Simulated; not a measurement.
Values are calculated unless marked as measured or tabulated.
Species: Pa2+. Configuration: [Hg] 5f2 6p4 6d1 7d2 (not the ground configuration).

Level of theory: Dirac Kohn-Sham, Wu-Cohen GGA, spin-unpolarised, spherical densities, point nucleus; open shells are shared between the two j in proportion to 2j + 1 (a radial shooting solver on a logarithmic mesh with Libxc functionals).

Energy parts (hartree):
| part | energy |
|---|---|
| total | -27297.1888 |
| kinetic | 33302.3679 |
| electron-nucleus | -70249.7186 |
| Hartree | 10116.7000 |
| exchange-correlation | -466.5381 |

Orbitals (lengths in bohr, moments of r in powers of bohr; r(max) is where P^2 peaks; r(90%) holds 90 % of the orbital's charge):
| orbital | occ. | eigenvalue (hartree) | r(max) | <1/r> | r(90%) | <r^4> |
|---|---|---|---|---|---|---|
| 1s1/2 | 2 | -4145.806 | 0.008272 | 120.7 | 0.0256 | 2.071e-07 |
| 2s1/2 | 2 | -771.8180 | 0.04933 | 30.41 | 0.0908 | 0.00002828 |
| 2p1/2 | 2 | -743.9048 | 0.03531 | 30.30 | 0.0788 | 0.00001625 |
| 2p3/2 | 4 | -610.5814 | 0.04413 | 22.50 | 0.0922 | 0.00003017 |
| 3s1/2 | 2 | -194.7970 | 0.1392 | 11.07 | 0.221 | 0.001007 |
| 3p1/2 | 2 | -182.1406 | 0.1290 | 10.96 | 0.213 | 0.0008570 |
| 3p3/2 | 4 | -151.5117 | 0.1465 | 8.902 | 0.238 | 0.001346 |
| 3d3/2 | 4 | -131.4329 | 0.1128 | 8.806 | 0.213 | 0.0008547 |
| 3d5/2 | 6 | -125.1863 | 0.1174 | 8.386 | 0.220 | 0.0009731 |
| 4s1/2 | 2 | -49.98785 | 0.3101 | 4.739 | 0.467 | 0.02061 |
| 4p1/2 | 2 | -44.31110 | 0.3062 | 4.625 | 0.470 | 0.02107 |
| 4p3/2 | 4 | -36.37001 | 0.3404 | 3.916 | 0.521 | 0.03184 |
| 4d3/2 | 4 | -27.31804 | 0.3284 | 3.735 | 0.531 | 0.03371 |
| 4d5/2 | 6 | -25.85421 | 0.3383 | 3.587 | 0.546 | 0.03782 |
| 4f5/2 | 6 | -13.96872 | 0.2887 | 3.315 | 0.559 | 0.04147 |
| 4f7/2 | 8 | -13.59140 | 0.2930 | 3.260 | 0.567 | 0.04387 |
| 5s1/2 | 2 | -11.76833 | 0.6470 | 2.092 | 0.964 | 0.3805 |
| 5p1/2 | 2 | -9.58758 | 0.6669 | 1.979 | 1.01 | 0.4616 |
| 5p3/2 | 4 | -7.73596 | 0.7388 | 1.718 | 1.13 | 0.7037 |
| 5d3/2 | 4 | -4.55082 | 0.8023 | 1.494 | 1.30 | 1.220 |
| 5d5/2 | 6 | -4.27729 | 0.8262 | 1.440 | 1.34 | 1.383 |
| 5f5/2 | 0.857143 | -1.02821 | 1.084 | 0.9396 | 2.19 | 9.921 |
| 5f7/2 | 1.14286 | -0.99770 | 1.104 | 0.9206 | 2.23 | 10.73 |
| 6s1/2 | 2 | -2.60937 | 1.376 | 0.8970 | 2.10 | 8.462 |
| 6p1/2 | 1.33333 | -1.96311 | 1.496 | 0.8039 | 2.33 | 12.83 |
| 6p3/2 | 2.66667 | -1.62870 | 1.673 | 0.7059 | 2.60 | 19.84 |
| 6d3/2 | 0.4 | -0.84134 | 2.107 | 0.5349 | 3.47 | 62.55 |
| 6d5/2 | 0.6 | -0.80596 | 2.171 | 0.5179 | 3.58 | 70.84 |
| 7d3/2 | 0.8 | -0.32609 | 5.256 | 0.2296 | 7.62 | 1498 |
| 7d5/2 | 1.2 | -0.31909 | 5.367 | 0.2265 | 7.74 | 1599 |

The highest occupied level is 7d5/2 at -8.683 eV. Summed over all electrons, <r^2> = 117.5 bohr^2, which gives a Langevin (diamagnetic) susceptibility term of -93.1 x 10^-6 cm^3/mol.

The run behind this needed 0.24 s on one thread (processor not recorded).
